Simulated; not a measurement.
Po IV, configuration [Xe] 4f14 5d10 6s1 6p1 5f1 (not the ground configuration). Method: scalar-relativistic Kohn-Sham, LDA (Slater exchange, Perdew-Wang correlation), spin-polarised, spherical densities, finite nucleus; open shells are filled with parallel spins first (spin-orbit coupling, left out, can overturn this in heavy ions); Fermi nuclear charge, rms radius 5.5628 fm; computed with a radial shooting solver on a logarithmic mesh with Libxc functionals.

Radial electron density D(r) = 4 pi r^2 rho(r):

```
   r/bohr * D(r) (the largest magnitude, 159, reaches the edge; | marks zero)
 0.002796 |                 *
  0.00382 |                        *
 0.005177 |                               *
 0.007073 |                                     *
 0.009585 |                                        *
   0.0131 |                                      *
  0.01789 |                                   *
  0.02425 |                                     *
  0.03312 |                                              *
  0.04489 |                                                      *
  0.06133 |                                                  *
  0.08378 |                                          *
   0.1136 |                                                *
   0.1551 |                                                *
   0.2102 |                                *
   0.2872 |                                *
   0.3924 |                                *
   0.5318 |                *
   0.7265 |         *
   0.9846 |       *
    1.345 |   *
    1.838 |*
    2.491 |*
    3.402 *
    4.611 *
      6.3 *
    8.606 *
```

D(r) has 4 maxima, at r = 0.0101, 0.0482, 0.133, 0.340 bohr, and minima at 0.0199, 0.0851, 0.241 bohr, inside which lie 1.86, 10.93, 30.05 electrons.

The run behind this took 0.22 s of wall time on one thread (processor not recorded).
